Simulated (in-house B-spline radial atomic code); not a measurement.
## One electron outside the [Rn] 5f14 core: Rf3+

Computed with an all-electron radial atomic-structure program (B-spline basis), no-pair Dirac-Coulomb Hamiltonian, finite nucleus. Rungs: frozen-core Dirac-Hartree-Fock (DHF); Brueckner orbitals from the second-order correlation potential; the same with the Coulomb interaction screened by the core and the hole-particle interaction summed; Breit and QED terms from differences of relaxed Dirac-Fock atoms, where computed. Partial waves beyond l = 6 are extrapolated. The tables show a selection of states; those near core-excited levels, with erratic corrections or far from their DHF start are never shown.

The lowest nd levels tend to come out too strongly bound in this method, by some 0.05 to 0.2 eV for each d electron where measurements exist, which shifts their lines and rates.

Removal energies (cm⁻¹):

| state | DHF | second order | screened | Breit + QED | final |
| --- | --- | --- | --- | --- | --- |
| 7s1/2 | 246298 | 261338 | 256530 | -577 | 255953 |
| 6d3/2 | 241912 | 257228 | 254611 | -5.47 | 254606 |
| 6d5/2 | 234686 | 246381 | 245290 | 67.6 | 245357 |
| 7p1/2 | 197856 | 209632 | 205921 | -381 | 205539 |
| 7p3/2 | 175786 | 183514 | 181124 | -143 | 180981 |
| 8s1/2 | 126854 | 131347 | 129916 | -201 | 129715 |
| 7d3/2 | 119855 | ? | ? | ? | ? |
| 7d5/2 | 117315 | ? | ? | ? | ? |

(1) What does correlation do to 7d3/2?

(2) What does correlation do to 7d5/2?

(3) How does the lowest state compare with the NIST ionisation energy?

Electric-dipole lines from 7s1/2 (reduced matrix elements in atomic units, length form, static core polarisation, sign of DHF taken positive):

```
upper    DHF  + core polarisation  + Brueckner  λ (nm)   A (s⁻¹)
7p1/2   2.38                    2        1.931  198.36  4.84e+08
7p3/2  3.206                 2.77        2.672  133.38  1.52e+09
```

Magnetic hyperfine constants per unit nuclear g factor (MHz, nucleus as a uniformly magnetised ball; they apply to isotopes with nuclear spin):

| state | DHF | + core polarisation | + Brueckner |
| --- | --- | --- | --- |
| 7s1/2 | 80840 | 90300 | 96020 |
| 7p1/2 | 20030 | 22590 | 26000 |
| 7p3/2 | 877.8 | 1196 | 1357 |
| 8s1/2 | 27440 | 30480 | 31160 |

(4) What is the static scalar polarisability of 7s1/2?

## Answers

(1) It adds 4010 cm⁻¹ to the removal energy in second order and 3030 cm⁻¹ with screening; Breit and QED add -25 cm⁻¹, for a final 122859 cm⁻¹.

(2) It adds 3610 cm⁻¹ to the removal energy in second order and 2745 cm⁻¹ with screening; Breit and QED add -0.072 cm⁻¹, for a final 120059 cm⁻¹.

(3) 7s1/2 is bound by 31.734 eV, without recoil; NIST lists 31.87 ± 0.04 eV (tabulated theory), a difference of -0.14 eV.

(4) 16.71 bohr³: 4.607 from the core and 12.11 from the valence electron, Pauli blocking included.

Timing: the run behind this took 11 min on one thread (processor not recorded).
